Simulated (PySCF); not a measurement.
# Polarisability and C₆ of Rn (radon, neutral)

[Rn], closed-shell 1S. Computed with PySCF 2.14 in aug-cc-pwCVTZ-DK3 (11s10p8d5f1g, 125 functions), with scalar relativity by spin-free X2C-1e. Coupled (time-dependent) response in atomic units; α is the mean over directions.

```csv
method,mean α (bohr³),C₆ (like pair),S(−4)
PBE0,34.00,419.7,191.6
```

S(−4) is the Cauchy moment in α(ω) = α(0) + S(−4) ω² + …

Reference α: 35 ± 2 bohr³ (recommended; Schwerdtfeger and Nagle, table of static dipole polarizabilities (2023 update)). Published C₆: 408.0 (Gould and Bucko (2016)).

α(iu) at PBE0:

```tsv
u (hartree)	α(iu) (bohr³)
0	34.00
0.0500	33.53
0.100	32.22
0.200	28.06
0.300	23.42
0.500	15.98
0.750	10.44
1.00	7.361
1.50	4.341
2.00	2.948
3.00	1.678
5.00	0.7770
```

A single London oscillator, α(iu) = α/(1 + u²/ω²), gives C₆ = (3/4) ω α². Matching the computed C₆ needs ω = 4 × 419.7 / (3 × 34.00²) = 0.484 hartree.

Spin-orbit coupling, which splits the p, d and f shells strongly at this Z, is absent.
